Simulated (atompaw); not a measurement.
Np (Z = 93) PAW (atompaw): all-electron and pseudo phase curves

- Element: Np (Z = 93)
- Generator: atompaw 4.2.0.5
- Type: PAW
- Functional: PBE
- Relativity: scalar-relativistic
- Frozen core: [Xe] 4f14 5d10
- Valence charge: 15
- Reference configuration: 5f4 6s2 6p6 6d1 7s1 7p0 (charge +1)
- Partial waves: 6s (bound): rc 1.60 bohr; 7s (bound): rc 3.00 bohr; 6p (bound): rc 2.75 bohr; 7p (bound, empty): rc 3.00 bohr; 6d (bound): rc 3.00 bohr; 6d channel at -0.15 Ry: rc 3.00 bohr; 5f (bound): rc 2.00 bohr; 5f channel at 1.75 Ry: rc 3.00 bohr
- Local potential: bessel scheme, radius 2.30 bohr
- Core correction: smooth core density matched at 1.50 bohr
- Augmentation charge: sinc compensation charge, radius 2.45 bohr; PAW radius 3.00 bohr; waves and projectors: custom polynom2 7 10 vanderbiltortho

The phase is arctan(r·u′/u) with u = r·R(r), unwrapped; energies in Ry, scanned from -6 to 5 Ry. A pole is an energy at which the radial function vanishes at the test radius. The pseudo phase is shifted by a multiple of π to meet the all-electron one at the reference energy, and phase errors are pseudo minus all-electron; the curves can meet again beyond the range given. Levels narrower than the energy grid can be missing from the lists of poles.

Question: For each channel, where are the poles, and over which energies does the pseudopotential scatter like the atom?

Answer:

```json
{"channel": "s", "radius (bohr)": "3.02", "reference energy (Ry)": "-0.69", "poles, all-electron": "-4.08, 1.89", "poles, pseudo": "-4.08, 0.83, 2.12", "unbroken range about the reference energy with phases within 0.05 rad": "below 0.6", "phase error 1 Ry above the reference energy (rad)": "-0.030"}
{"channel": "p", "radius (bohr)": "3.02", "reference energy (Ry)": "-0.40", "poles, all-electron": "-2.00, 3.68", "poles, pseudo": "-2.01, 1.80", "unbroken range about the reference energy with phases within 0.05 rad": "below 0.2", "phase error 1 Ry above the reference energy (rad)": "-0.320"}
{"channel": "d", "radius (bohr)": "3.02", "reference energy (Ry)": "-0.58", "poles, all-electron": "0.37", "poles, pseudo": "0.37", "unbroken range about the reference energy with phases within 0.05 rad": "below 2.5", "phase error 1 Ry above the reference energy (rad)": "+0.000"}
{"channel": "f", "radius (bohr)": "3.02", "reference energy (Ry)": "-0.77", "poles, all-electron": "-0.67, 3.40", "poles, pseudo": "-0.67, 3.28", "unbroken range about the reference energy with phases within 0.05 rad": "below 4.3", "phase error 1 Ry above the reference energy (rad)": "-0.004"}
```

Phases in the s channel:

```tsv
E (Ry)	all-electron	pseudo
-6.00	1.411	1.410
-5.76	1.406	1.405
-5.52	1.400	1.398
-5.28	1.393	1.391
-5.04	1.383	1.381
-4.80	1.370	1.368
-4.56	1.347	1.344
-4.32	1.268	1.265
-4.08	-1.569	-1.569
-3.84	-1.718	-1.720
-3.60	-1.750	-1.752
-3.36	-1.770	-1.772
-3.12	-1.788	-1.790
-2.88	-1.806	-1.809
-2.64	-1.826	-1.829
-2.40	-1.850	-1.853
-2.16	-1.879	-1.882
-1.92	-1.916	-1.919
-1.68	-1.966	-1.968
-1.44	-2.036	-2.039
-1.20	-2.144	-2.147
-0.96	-2.327	-2.328
-0.72	-2.665	-2.665
-0.48	-3.245	-3.248
-0.24	-3.830	-3.843
0.00	-4.175	-4.195
0.24	-4.361	-4.388
0.48	-4.472	-4.512
0.72	-4.544	-4.622
0.96	-4.596	-5.676
1.20	-4.635	-7.691
1.44	-4.666	-7.765
1.68	-4.692	-7.805
1.92	-4.715	-7.834
2.16	-4.736	-7.858
2.40	-4.755	-7.880
2.64	-4.774	-7.899
2.88	-4.793	-7.919
3.12	-4.813	-7.938
3.36	-4.834	-7.958
3.60	-4.859	-7.980
3.84	-4.887	-8.004
4.08	-4.922	-8.032
4.32	-4.968	-8.067
4.56	-5.031	-8.111
4.80	-5.128	-8.169
```

Run time: the atompaw run behind this took 7 s of wall time on one thread (processor not recorded).
